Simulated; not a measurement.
The numbers below are computed, except where a source is named.
Correlation energies from several functionals, in hartree. Species: Ne3+ [He] 2s2 2p3; Ho64+ [He] 2s1; Kr3+ [Ar] 3d10 4s2 4p3; No+ [Rn] 5f14 7s1. Code: a radial shooting solver on a logarithmic mesh with Libxc functionals. Model: non-relativistic Kohn-Sham, PBE, spin-polarised, spherical densities, point nucleus. Every spin shell is full or empty, so the densities are truly spherical. Functionals are evaluated on that one density, not self-consistently.

| functional | Ne3+ | Ho64+ | Kr3+ | No+ |
|---|---|---|---|---|
| PW92 | -0.51019 | -0.38789 | -3.0856 | -10.936 |
| PZ | -0.50126 | -0.38864 | -3.0796 | -10.949 |
| PBE | -0.19919 | -0.058757 | -1.6290 | -6.5924 |
| PBEsol | -0.24118 | -0.077998 | -1.8655 | -7.3349 |
| LYP | -0.22702 | -0.096266 | -1.6224 | -5.6243 |
| P86 | -0.22237 | -0.31483 | -1.8552 | -7.3738 |
| PW91 | -0.22531 | -0.096076 | -1.7747 | -7.0492 |
| AM05 | -0.45631 | -0.33967 | -2.8541 | -10.361 |
| OP (B88) | -0.22966 | -0.091872 | -1.5618 | -5.5457 |
| TPSS | -0.20467 | -0.057341 | -1.6322 | -6.5871 |
| SCAN | -0.20124 | -0.063398 | -1.6334 | -6.6614 |
| B95 | -0.23409 | -0.13728 | -1.9797 | -8.2478 |
| Tao-Mo | -0.17266 | -0.041708 | -1.5580 | -6.4748 |

Run times: 4 timed runs behind this took 0.07 to 0.4 s of wall time each, on one thread (processor not recorded).
